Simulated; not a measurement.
`[SiH3]B(Cl)Cl` + `[CH2]1[SiH2][SbH]1` → `ClBCl` + `[SiH3][SiH]1[CH2][SbH]1`  (redistribution)

Computed with an electronic-structure code on PBE0-D4/def2-TZVP structures; ΔE is electronic, products minus reactants. CCSD(T)/CBS adds triple-zeta CCSD(T) − MP2 to the extrapolated MP2 energy (def2 sets, frozen cores). This one scheme is used for every species. DFT in def2-TZVPP. B3LYP here is the variant with VWN-RPA as its local correlation; programs differ in this. Elements past krypton have def2 core potentials. For Sb outer-core shells are correlated without core-valence functions, which leaves a few kJ/mol of doubt a bond.

Is it downhill or uphill in electronic energy at CCSD(T)/CBS, and by how much? (An estimate is asked.)

The calculation gave: Downhill: ΔE = -33.2 kJ/mol.

What do these levels give: PBE-D4, BLYP, B3LYP, CCSD/def2-SVP, SCS-MP2/def2-QZVPP, MP2/CBS(def2)? (Estimate.)

The calculation gave: PBE-D4 -34.7, BLYP -29.1, B3LYP -30.3, CCSD/def2-SVP -30.3, SCS-MP2/def2-QZVPP -33.5, MP2/CBS(def2) -35.6 kJ/mol.

Largest T1 diagnostic among the species: 0.014.

Leaving LDA and LC-ωPBE aside and taking each functional with its dispersion term where it has one, the values, not all of them listed here, spread over 5.7 kJ/mol, from HSE06-D4 to ωB97M-V. In def2-TZVPP, CCSD(T) changes the Hartree–Fock value by −3.6 kJ/mol (the triples alone add −0.9 kJ/mol) and MP2 changes it by −6.1 kJ/mol.

Wall-clock times of runs on species here (4 to 11 atoms): PBE-D4/def2-TZVPP single point (4 runs), 1 to 2.7 s each; PBE0-D4/def2-TZVP vibrational analysis (4 runs), 13 s to 2.5 min each. They ran on 2 to 4 threads of various AMD EPYC, Arm Neoverse and Intel Xeon processors (where recorded). Some hosts were shared, so the times are rough. The program was a development build.
